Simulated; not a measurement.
Results of a calculation; reference values are marked as such.
All-electron atom: Er38+ in [Ne] 3s2 3p5 3d10 4s2 5s1 (not the ground configuration).

Level of theory: scalar-relativistic Kohn-Sham, LDA (Slater exchange, VWN5 correlation), spin-polarised, spherical densities, finite nucleus; open shells are filled with parallel spins first (spin-orbit coupling, left out, can overturn this in heavy ions); Fermi nuclear charge, rms radius 5.2516 fm (a radial shooting solver on a logarithmic mesh with Libxc functionals).

Energy parts (Ry):
part                       energy
total                 -24217.5703
kinetic                26390.7713
electron-nucleus      -55248.5743
Hartree                 5046.1786
exchange-correlation    -405.9459

Orbitals (lengths in bohr, moments of r in powers of bohr):
orbital  occ.  eigenvalue (Ry)      <r>
1s up       1        -4343.963  0.02038
1s down     1        -4343.705  0.02038
2s up       1        -835.8886  0.08632
2s down     1        -835.7191  0.08632
2p up       3        -755.0596  0.07651
2p down     3        -754.8371  0.07651
3s up       1        -278.9304   0.2209
3s down     1        -278.5604   0.2209
3p up       3        -254.2296   0.2187
3p down     2        -253.8559   0.2188
3d up       5        -224.3631   0.1969
3d down     5        -224.0362   0.1969
4s up       1        -133.7584   0.4406
4s down     1        -133.5454   0.4404
5s up       1        -78.67012   0.7397
5s down     0        -78.14354   0.7397

The highest occupied level is 5s up at -1070.4 eV. Spin moment in Bohr magnetons: 2. Summed over all electrons, <r^2> = 1.949 bohr^2, which gives a Langevin (diamagnetic) susceptibility term of -1.54 x 10^-6 cm^3/mol. The density falls to 0.001 e/bohr^3 at r = 1.41 bohr. The electron density at the nucleus is 9.208e+05 e/bohr^3 (large components only). The spin density at the nucleus is 1699 e/bohr^3 (1s -17, 2s 6, 3s 6, 4s -2, 5s 1707).

Cost: the calculation behind this took 0.14 s on one thread (processor not recorded).
